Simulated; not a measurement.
A series of barriers

1,1-elimination: in every member these bonds form or tighten: C–H; these break or loosen: C–Si, H–Si. Only the spectator groups change.

Gas-phase electronic energies, without zero-point energy, by CCSD(T) at an estimated basis limit (MP2 extrapolated from triple and quadruple zeta, plus CCSD(T) − MP2 in triple zeta); the program, def2-TZVPP and QZVPP, frozen cores, on PBE0-D4/def2-TZVP structures. Extrapolation: Hartree–Fock as exp(−7.88 √X), correlation as X^−2.97. All energies, in kJ/mol, count from the reactant; the end structure is reached by relaxing down from the saddle. Brackets give SMILES, or, where every atom is bracketed, only which atoms are joined. Steps whose reference was doubtful or whose search ended elsewhere are left out.

| reactants | products | saddle | end structure | saddle by PBE0-D4/TZ |
| --- | --- | --- | --- | --- |
| CH₅ClSi ([CH3][SiH2][Cl]) | SiHCl ([SiH][Cl]) + CH₄ | 322.0 | 191.1 | 310.1 |
| CH₆O₂Si ([CH3][SiH]([OH])[OH]) | SiH₂O₂ ([OH][Si][OH]) + CH₄ | 364.1 | 129.5 | 351.3 |
| C₂H₈Si (C[SiH2]C) | CH₄Si ([CH3][SiH]) + CH₄ | 315.9 | 221.9 | 304.7 |
| CH₈Si₂ ([CH3][SiH2][SiH3]) | Si₂H₄ ([SiH][SiH3]) + CH₄ | ? | 209.2 | 276.8 |
| C₃H₁₀Si (CC[SiH2]C) | CH₄Si ([CH3][SiH]) + C₂H₆ (CC) | 304.7 | 216.0 | 295.3 |

**Question.** Fit a straight line of the saddle against the PBE0-D4 saddle to the 4 complete rows, and use it to predict the missing value.

**Answer.** Means: x̄ = 315.4, ȳ = 326.7. Σ(x − x̄)(y − ȳ) = 1925 and Σ(x − x̄)² = 1835, so the slope is 1.049 (correlation 1.00). For x = 276.8: y = 326.7 + 1.049 × (276.8 − (315.4)) = 286.2 kJ/mol. The calculation gives 295.0 kJ/mol, so the line misses by 8.8 kJ/mol (this x lies outside the fitted range).

**Question.** How do the PBE0-D4 saddles lie against the coupled-cluster estimate?

**Answer.** All lower, by 9.3 to 18.2 kJ/mol.

Losses and insertions of silylenes and their heavier kin drive the gas-phase chemistry of silicon and germanium vapour deposition.

No T1 diagnostic of these runs exceeds 0.014. The restricted Hartree–Fock reference is unstable towards an unrestricted one at one or more of these structures.

For scale, one of the runs: CCSD(T)/def2-TZVPP, 275 basis functions, launched by `dft run in.yaml --threads 4 --pin off --events-out ev --progress --plain --max-ram 9574MiB`. Hardware: 4 CPU threads of an Arm Neoverse V2, shared host. Wall time 2.2 min; peak host memory 7.4 GiB.
